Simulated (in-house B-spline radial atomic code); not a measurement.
Inner levels of actinium as electrons are removed. A shift is the extra binding of the orbital against the neutral atom ([Rn] 6d3/2(1) 7s2). The density at the nucleus is averaged over the nuclear charge. Computed with an all-electron radial atomic-structure program (B-spline basis): Dirac-Hartree-Fock, jj configuration that fills j = l - 1/2 first, finite nuclei.

A number in brackets counts the electrons of a j subshell.

| ion | configuration | shift of 4f7/2 (eV) | shift of 3p1/2 (eV) | shift of 4s1/2 (eV) | radius of 4f7/2 (bohr) | radius of 3p1/2 (bohr) | radius of 4s1/2 (bohr) | Σ<r²> (bohr²) | change of density at nucleus (bohr⁻³) |
| --- | --- | --- | --- | --- | --- | --- | --- | --- | --- |
| Ac16+ | [Xe] 4f14 5d3/2(4) 5d5/2(1) | 292.62 | 299.7 | 293.72 | 0.37655 | 0.14548 | 0.33686 | 14.779 | -947.55 |
| Ac17+ | [Xe] 4f14 5d3/2(4) | 323.07 | 331.66 | 324.48 | 0.37576 | 0.14547 | 0.33676 | 13.757 | -749.14 |
| Ac18+ | [Xe] 4f14 5d3/2(3) | 354.83 | 364.85 | 356.43 | 0.375 | 0.14545 | 0.33664 | 12.81 | -526.26 |
| Ac19+ | [Xe] 4f14 5d3/2(2) | 387.21 | 398.78 | 389.01 | 0.37421 | 0.14544 | 0.33651 | 11.902 | -293.82 |
| Ac20+ | [Xe] 4f14 5d3/2(1) | 420.2 | 433.43 | 422.22 | 0.37337 | 0.14542 | 0.33637 | 11.03 | -51.69 |
| Ac21+ | [Xe] 4f14 | 453.8 | 468.8 | 456.04 | 0.37251 | 0.1454 | 0.33622 | 10.192 | 200.05 |
| Ac22+ | [Kr] 4d10 4f14 5s2 5p1/2(2) 5p3/2(3) | 489.42 | 506.48 | 491.74 | 0.37142 | 0.14539 | 0.3361 | 9.4689 | 521.03 |
| Ac23+ | [Kr] 4d10 4f14 5s2 5p1/2(2) 5p3/2(2) | 525.52 | 544.75 | 527.94 | 0.37032 | 0.14537 | 0.33597 | 8.767 | 850.64 |
| Ac24+ | [Kr] 4d10 4f14 5s2 5p1/2(2) 5p3/2(1) | 562.1 | 583.61 | 564.62 | 0.3692 | 0.14535 | 0.33583 | 8.0857 | 1189.07 |
| Ac25+ | [Kr] 4d10 4f14 5s2 5p1/2(2) | 599.17 | 623.05 | 601.78 | 0.36807 | 0.14534 | 0.33569 | 7.4237 | 1536.54 |
| Ac26+ | [Kr] 4d10 4f14 5s2 5p1/2(1) | 638.86 | 664.74 | 641.64 | 0.36683 | 0.14534 | 0.33545 | 6.8548 | 1342.88 |
| Ac27+ | [Kr] 4d10 4f14 5s2 | 679.06 | 707.01 | 682 | 0.36558 | 0.14534 | 0.33519 | 6.3017 | 1135.75 |
| Ac28+ | [Kr] 4d10 4f14 5s1 | 720.26 | 750.93 | 722.54 | 0.36422 | 0.14532 | 0.33537 | 5.785 | -4096.21 |
| Ac29+ | [Kr] 4d10 4f14 | 761.91 | 795.4 | 763.5 | 0.36285 | 0.1453 | 0.33521 | 5.2809 | -9516.21 |
| Ac30+ | [Kr] 4d10 4f5/2(6) 4f7/2(7) | 820.41 | 863.51 | 823.11 | 0.3586 | 0.14528 | 0.3341 | 5.0485 | -9182.64 |
| Ac31+ | [Kr] 4d10 4f5/2(6) 4f7/2(6) | 879.99 | 933.1 | 883.67 | 0.35448 | 0.14525 | 0.33296 | 4.826 | -8831.55 |
| Ac32+ | [Kr] 4d10 4f5/2(6) 4f7/2(5) | 940.66 | 1004.16 | 945.15 | 0.35049 | 0.14523 | 0.3318 | 4.6129 | -8463.32 |
| Ac33+ | [Kr] 4d10 4f5/2(6) 4f7/2(4) | 1002.39 | 1076.69 | 1007.55 | 0.34662 | 0.1452 | 0.33062 | 4.4084 | -8077.59 |
| Ac34+ | [Kr] 4d10 4f5/2(6) 4f7/2(3) | 1065.18 | 1150.66 | 1070.84 | 0.34287 | 0.14517 | 0.32942 | 4.2121 | -7674.57 |
| Ac35+ | [Kr] 4d10 4f5/2(6) 4f7/2(2) | 1129.03 | 1226.06 | 1135.01 | 0.33922 | 0.14513 | 0.3282 | 4.0235 | -7254.25 |
| Ac36+ | [Kr] 4d10 4f5/2(6) 4f7/2(1) | 1193.92 | 1302.89 | 1200.05 | 0.33567 | 0.14509 | 0.32697 | 3.8421 | -6816.48 |

Run times: 22 timed runs behind this took 0.68 to 1.6 s of wall time each (median 0.95 s), on one thread (processor not recorded).
